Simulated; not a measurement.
Species: Mn. Configuration: [Ne] 3s2 3p4 3d5 4s2 4p2 (not the ground configuration). Method: Dirac Kohn-Sham, BP86, spin-unpolarised, spherical densities, finite nucleus; open shells fill j = l - 1/2 first; Fermi nuclear charge, rms radius 3.7057 fm; computed with a radial shooting solver on a logarithmic mesh with Libxc functionals.

Unscreened Slater integrals over Kohn-Sham orbitals (hartree). Large and small components are both included. Empty in this configuration: 4p3/2.

\begin{tabular}{lr}
integral & value \\ \hline
F0(4p1/2,4p1/2) & 0.27710 \\
F0(4p1/2,4s1/2) & 0.30692 \\
G1(4p1/2,4s1/2) & 0.19678 \\
F0(4p1/2,3d5/2) & 0.36256 \\
G3(4p1/2,3d5/2) & 0.024423 \\
F0(4p1/2,3d3/2) & 0.36266 \\
G1(4p1/2,3d3/2) & 0.027983 \\
F0(4p1/2,4p3/2) & 0.27570 \\
G2(4p1/2,4p3/2) & 0.14216 \\
F0(4s1/2,4s1/2) & 0.34995 \\
F0(4s1/2,3d5/2) & 0.44392 \\
G2(4s1/2,3d5/2) & 0.047302 \\
F0(4s1/2,3d3/2) & 0.44408 \\
G2(4s1/2,3d3/2) & 0.047006 \\
F0(4s1/2,4p3/2) & 0.30497 \\
G1(4s1/2,4p3/2) & 0.19413 \\
F0(3d5/2,3d5/2) & 0.91686 \\
F2(3d5/2,3d5/2) & 0.43257 \\
F4(3d5/2,3d5/2) & 0.27087 \\
F0(3d5/2,3d3/2) & 0.91828 \\
F2(3d5/2,3d3/2) & 0.43319 \\
G2(3d5/2,3d3/2) & 0.43287 \\
G4(3d5/2,3d3/2) & 0.27106 \\
F0(3d5/2,4p3/2) & 0.35920 \\
F2(3d5/2,4p3/2) & 0.074188 \\
G1(3d5/2,4p3/2) & 0.027282 \\
G3(3d5/2,4p3/2) & 0.023749 \\
F0(3d3/2,3d3/2) & 0.91970 \\
F2(3d3/2,3d3/2) & 0.43382 \\
F0(3d3/2,4p3/2) & 0.35930 \\
F2(3d3/2,4p3/2) & 0.073954 \\
G1(3d3/2,4p3/2) & 0.027092 \\
G3(3d3/2,4p3/2) & 0.023612 \\
F0(4p3/2,4p3/2) & 0.27433 \\
F2(4p3/2,4p3/2) & 0.14148 \\
\end{tabular}

The calculation behind this took 0.14 s of wall time on one thread (processor not recorded).
